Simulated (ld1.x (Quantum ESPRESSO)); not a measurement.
# Cutoff test, Pu, RRKJ

ld1.x (Quantum ESPRESSO) 7.5 input, shortened:

```
&input
   title='Pu', zed=94., rel=1, dft='PZ', iswitch=3,
   config='[Rn] 5f6 6d0 7s2 7p0'
 /
 &inputp
   pseudotype=2, tm=.false., lloc=-1, rcloc=3.15,
   nlcc=.false.
 /
4
6S  1  0   2.00   0.00  2.20  2.20  0.0
6P  2  1   6.00   0.00  2.25  2.25  0.0
6D  3  2   0.00   0.00  3.90  3.90  0.0
5F  4  3   6.00   0.00  1.15  1.15  0.0
 &test
   configts(1)='5f6 6s2 6p6 6d0 7s2 7p0'
 /
```

Occupied shells without a wave of their own: 7s. They enter only through the test configuration that unscreens the potential.

The pseudo-atom Hamiltonian at the reference potential is diagonalised in spherical Bessel functions j_l(qr) that vanish at 20 bohr, with q² up to the cutoff. All-electron valence levels (Ry): 6s -3.6199, 7s -0.2971, 6p -1.6564, 7p -0.0755, 6d -0.1095, 5f -0.1562.

Task: How do the lowest levels (Ry) of each channel move with the cutoff, and are there ghosts?

Result:

```csv
cutoff (Ry),s #1,s #2,p #1,p #2,p #3,d #1,f #1,f #2,Σ f·Δε (mRy)
8,-3.4536,-0.3243,-1.6044,-0.0726,0.0564,-0.1084,0.0977,0.2050,2171.0
12,-3.5391,-0.3255,-1.6098,-0.0733,0.0561,-0.1095,0.0977,0.2049,1965.4
21,-3.6181,-0.3256,-1.6485,-0.0743,0.0558,-0.1095,0.0977,0.2048,1575.1
30,-3.6195,-0.3256,-1.6562,-0.0745,0.0557,-0.1095,0.0976,0.2045,1525.5
40,-3.6199,-0.3256,-1.6563,-0.0745,0.0557,-0.1095,0.0976,0.2039,1524.0
50,-3.6199,-0.3256,-1.6564,-0.0745,0.0557,-0.1095,0.0974,0.2015,1522.6
70,-3.6199,-0.3256,-1.6564,-0.0745,0.0557,-0.1095,0.0298,0.0993,1116.8
90,-3.6199,-0.3256,-1.6564,-0.0745,0.0557,-0.1095,-0.1194,0.0982,221.2
110,-3.6199,-0.3256,-1.6564,-0.0745,0.0557,-0.1095,-0.1531,0.0982,18.9
160,-3.6199,-0.3256,-1.6564,-0.0745,0.0557,-0.1095,-0.1561,0.0982,0.9
200,-3.6199,-0.3256,-1.6564,-0.0745,0.0557,-0.1095,-0.1562,0.0982,0.4
400,-3.6199,-0.3256,-1.6564,-0.0745,0.0557,-0.1095,-0.1563,0.0982,0.0
```

Result: no extra level below or beside the all-electron valence levels (s, p, d, f tested); 10 mRy is reached at 120 Ry and 1 mRy at 160 Ry.

The potential misses its own reference levels by up to 0.4 eV. No test is counted, since the test run did not reproduce the reference configuration.

The calculation behind this needed 5 s (wall time) on one thread (processor not recorded).
